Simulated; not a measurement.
Polarisability of the francium ion Fr7+, [Hg], at imaginary frequency. Method: non-relativistic Kohn-Sham, LB94 model potential, spin-unpolarised, spherical densities, point nucleus; relativity is left out, which matters for an element this heavy; computed with a radial shooting solver on a logarithmic mesh with Libxc functionals. Response by self-consistent Sternheimer equations with the Hartree and adiabatic LDA kernel.

w (hartree),alpha1(iw) (bohr^3),alpha2(iw) (bohr^5)
0.00266,5.473,9.349
0.0143,5.471,9.348
0.0360,5.458,9.343
0.0697,5.417,9.326
0.118,5.317,9.283
0.186,5.106,9.188
0.280,4.722,8.991
0.413,4.123,8.608
0.605,3.351,7.908
0.892,2.549,6.747
1.35,1.853,5.112
2.12,1.280,3.306
3.59,0.7656,1.782
6.94,0.3307,0.7245
17.5,0.08644,0.1557

Static values: alpha1 = 5.473 bohr^3 (0.8110 angstrom^3; uncoupled 10.49), alpha2 = 9.349 bohr^5, alpha3 = 36.53 bohr^7. C6 = 21.07, C8 = 228.8, triple-dipole C9 = 74.65 atomic units. One-pole (London) frequency 4 C6 / (3 alpha1^2) = 0.938 hartree, against 3.750 for minus the highest occupied eigenvalue.

Cost: the calculation behind this took 0.63 s of wall time on one thread (processor not recorded).
